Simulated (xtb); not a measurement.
sulfolane (C₄H₈O₂S), SMILES C1CS(=O)(CC1)=O. All values are semi-empirical tight-binding results from xtb (GFN2-xTB unless named), good for trends rather than for accurate numbers. The structure is a stationary point at GFN2-xTB. One conformer was computed; it need not be the lowest.

Optimised geometry:

Bond lengths (Å): O1–S2 1.437, S2–O3 1.437, S2–C4 1.832, S2–C7 1.832, C4–C5 1.513, C4–H8 1.086, C4–H9 1.084, C5–C6 1.532, C5–H10 1.091, C5–H11 1.092, C6–C7 1.513, C6–H12 1.091, C6–H13 1.092, C7–H14 1.084, C7–H15 1.086. Angles (°): O1–S2–O3 117.3, O1–S2–C4 110.4, O1–S2–C7 110.0, O3–S2–C4 109.9, O3–S2–C7 110.3, C4–S2–C7 97.0, S2–C4–C5 102.7, S2–C4–H8 106.9, S2–C4–H9 108.5, C5–C4–H8 112.9, C5–C4–H9 114.2, H8–C4–H9 110.9, C4–C5–C6 107.0, C4–C5–H10 111.7, C4–C5–H11 109.6, C6–C5–H10 110.9, C6–C5–H11 109.3, H10–C5–H11 108.4, C5–C6–C7 106.9, C5–C6–H12 110.8, C5–C6–H13 109.3, C7–C6–H12 111.7, C7–C6–H13 109.6, H12–C6–H13 108.4, S2–C7–C6 102.6, S2–C7–H14 108.6, S2–C7–H15 106.9, C6–C7–H14 114.3, C6–C7–H15 112.9, H14–C7–H15 110.9.
Charge 0, spin multiplicity 1.

Computed properties:
```
Property                                          Value
---------------------------------------  --------------
point group as xtb finds it                          C2
orbital gap                                     7.39 eV
zero-point energy                         75.0 kcal/mol
G − E(el) at 298.15 K (modified RRHO)     55.9 kcal/mol
static polarisability (D4 model)             76.0 bohr³
solvation energy, GFN2-xTB/ALPB(water)   -12.2 kcal/mol
solvation energy, GFN2-xTB/ALPB(hexane)   -9.4 kcal/mol
```

### Question
Give the atomic charges and the Wiberg bond orders between heavy atoms. (Estimate from the structure and the level; the computed values follow.)

### Answer
charges (e) O1 -0.54, S2 0.97, O3 -0.54, C4 -0.14, C5 -0.07, C6 -0.07, C7 -0.14, H8 0.07, H9 0.08, H10 0.06, H11 0.06, H12 0.06, H13 0.06, H14 0.08, H15 0.07. Bond orders O1–S2 1.66, S2–O3 1.66, S2–C4 0.75, C4–C5 1.02, C5–C6 1.00, S2–C7 0.75, C6–C7 1.02.
